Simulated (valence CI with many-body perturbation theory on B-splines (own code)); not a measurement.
The numbers below are computed, except where a source is named.
# Energy levels of Fm28+

Level of theory: valence CI with perturbative core correlation (CI+MBPT): four valence electrons over a frozen Dirac-Fock core [Xe] 4f14, radial functions for each j: 7 s, 7 p, 8 d, 6 f, 4 g, 1 h, with the one-electron correlation potential Σ1, the two-electron term Σ2, the three-electron term Σ3, Breit, model QED; selected CI, second order for the rest, scaled by the run's own slope (own B-spline code, finite nucleus).

No measured spectrum was set against this ion. As an estimate, large intervals hold to a few tenths of a per cent, small ones and those within an open d or f shell to about a per cent. Only levels of the ground parity were solved; by the run's estimate the other parity begins above the list, which can be wrong where configurations are misplaced.

Levels 1 to 31 of 31, with energies above the lowest level, (5d3/2^4) J=0. "Leading %" is the weight of the configuration and term that name the level; weights of strongly mixed levels are sums over their largest components and can fall short, so below about 35 % the name and the second component can differ from the true leading terms, or belong to a minority configuration. In the jj column 3d3/2^4 stands for four electrons in 3d with j = 3/2.

```tsv
No.	Configuration	Term	J	E (cm⁻¹)	Leading %	Leading jj	Second component	g
1	5d4	3P	0	0	60	5d3/2^4 (99 %)	26 % 5d4 5D	
2	5d4	5D	1	132490	57	5d3/2^3 5d5/2 (99 %)	42 % 5d4 3P	1.498
3	5d4	3F	4	160070	28	5d3/2^3 5d5/2 (99 %)	24 % 5d4 1G	1.066
4	5d4	5D	2	163860	33	5d3/2^3 5d5/2 (95 %)	18 % 5d4 3D	1.205
5	5d4	3F	3	170700	30	5d3/2^3 5d5/2 (96 %)	20 % 5d4 3G	1.119
6	5d4	5D	0	284370	66	5d3/2^2 5d5/2^2 (98 %)	22 % 5d4 1S	
7	5d4	5D	2	284930	54	5d3/2^2 5d5/2^2 (96 %)	14 % 5d4 1D	1.298
8	5d4	3H	4	292050	40	5d3/2^2 5d5/2^2 (98 %)	35 % 5d4 5D	1.148
9	5d4	5D	3	294070	49	5d3/2^2 5d5/2^2 (95 %)	30 % 5d4 3G	1.186
10	5d4	3H	5	304570	66	5d3/2^2 5d5/2^2 (100 %)	33 % 5d4 3G	1.087
11	5d4	3D	1	312150	43	5d3/2^2 5d5/2^2 (97 %)	40 % 5d4 3P	1.069
12	5d4	1I	6	312770	54	5d3/2^2 5d5/2^2 (99 %)	46 % 5d4 3H	1.074
13	5d4	3F	3	319520	45	5d3/2^2 5d5/2^2 (98 %)	22 % 5d4 3D	1.067
14	5d4	3G	4	322440	53	5d3/2^2 5d5/2^2 (99 %)	40 % 5d4 1G	1.036
15	5d4	3F	2	324280	34	5d3/2^2 5d5/2^2 (98 %)	29 % 5d4 3P	1.078
16	5d4	3F	2	350380	52	5d3/2^2 5d5/2^2 (98 %)	29 % 5d4 3P	0.980
17	5d4	3F	4	359770	65	5d3/2^2 5d5/2^2 (98 %)	28 % 5d4 1G	1.186
18	5d4	1D	2	384530	44	5d3/2^2 5d5/2^2 (95 %)	28 % 5d4 3P	1.112
19	5d4	3P	0	417130	53	5d3/2^2 5d5/2^2 (88 %)	46 % 5d4 1S	
20	5d4	5D	4	444770	39	5d3/2 5d5/2^3 (97 %)	23 % 5d4 3H	1.174
21	5d4	3F	3	446530	41	5d3/2 5d5/2^3 (98 %)	32 % 5d4 5D	1.212
22	5d4	3D	1	456720	48	5d3/2 5d5/2^3 (98 %)	29 % 5d4 3P	1.016
23	5d4	3G	5	461240	66	5d3/2 5d5/2^3 (100 %)	33 % 5d4 3H	1.142
24	5d4	3H	6	464000	54	5d3/2 5d5/2^3 (99 %)	46 % 5d4 1I	1.087
25	5d4	3F	2	476120	45	5d3/2 5d5/2^3 (97 %)	37 % 5d4 3P	1.064
26	5d4	3D	3	480820	36	5d3/2 5d5/2^3 (99 %)	31 % 5d4 1F	1.090
27	5d4	1S	0	495730	73	5d3/2 5d5/2^3 (86 %)	21 % 5d4 3P	
28	5d4	3P	1	508410	88	5d3/2 5d5/2^3 (98 %)	9 % 5d4 3D	1.408
29	5d4	3F	3	509680	63	5d3/2 5d5/2^3 (99 %)	33 % 5d4 1F	1.061
30	5d4	1G	4	512890	64	5d3/2 5d5/2^3 (98 %)	24 % 5d4 3F	1.053
31	5d4	1D	2	518610	58	5d3/2 5d5/2^3 (92 %)	26 % 5d4 3P	1.123
```

The ionisation energy to 5d3 4F_3/2 of the next ion comes out as 838.45 eV (NIST: 837 ± 4 eV (theoretical)). All 31 levels together are meant to be complete up to 539360 cm⁻¹.

Timing: the calculation behind this took 55 s of wall time on one thread of Intel Xeon 6975P-C (Granite Rapids). The host was shared with other jobs, which can slow a run.
